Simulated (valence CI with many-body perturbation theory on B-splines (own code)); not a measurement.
# Og LXXXVIII in brief

Method: valence CI with perturbative core correlation (CI+MBPT): three valence electrons over a frozen Dirac-Fock core [Ar] 3d10, a basis of 11 s, 11 p, 10 d, 8 f, 5 g, 2 h functions for each j, with the one-electron correlation potential Σ1 (screened to all orders), the two-electron term Σ2, the three-electron term Σ3, Breit, model QED; selected single and double excitations, second order for the rest, scaled by the run's own slope (own B-spline code, finite nucleus).

The last digits are not significant, and no measured levels were compared; by estimate large intervals hold to a few tenths of a per cent, small ones and those within an open d or f shell to about a per cent. The list stops below the first excitations out of the core. The start configuration was taken from a lighter ion of the sequence.

Levels are named by their leading jj configuration (3d3/2^4 stands for four electrons in 3d with j = 3/2), which in mixed levels can hold well under half, so a name can repeat and another be missing.

Rates and lifetimes use the calculated energies. Strong lines usually hold to 10 to 20 %, long lifetimes can be off by a factor of two.

(1) What is the ground level?

(2) Among levels below 28173 × 10³ cm⁻¹, which E1 lines absorb most strongly from the ground level?

(3) How well does LS coupling describe the low levels?

(4) What is the ionisation energy?

(5) Where does the other parity begin?

Results:

(1) (4s^2 4p1/2) J=1/2, composition 100 % 4s2 4p 2P°, g = 0.640.

(2) to (4s^2 4d3/2) J=3/2 at 0.7452 nm, f = 1.35; to (4s 4p1/2 4p3/2) J=3/2 at 0.7938 nm, f = 0.778; to (4s 4p1/2 4p3/2) J=1/2 at 0.7923 nm, f = 0.627.

(3) Among the lowest 20 levels the leading LS term, summed over configurations, holds 64 % on average. For single configurations the figures are 63 % in LS and 99 % in jj coupling. Terms mix most in the J = 3/2 level at 15228 × 10³ cm⁻¹, where the leading one holds 34 %.

(4) 9137.3 eV.

(5) At (4s 4p1/2^2) J=1/2, 1794.0 × 10³ cm⁻¹.

The calculation behind this took 52 s (wall time) on one thread of Intel Xeon Platinum 8488C (Sapphire Rapids). The host was shared with other jobs, which can slow a run.
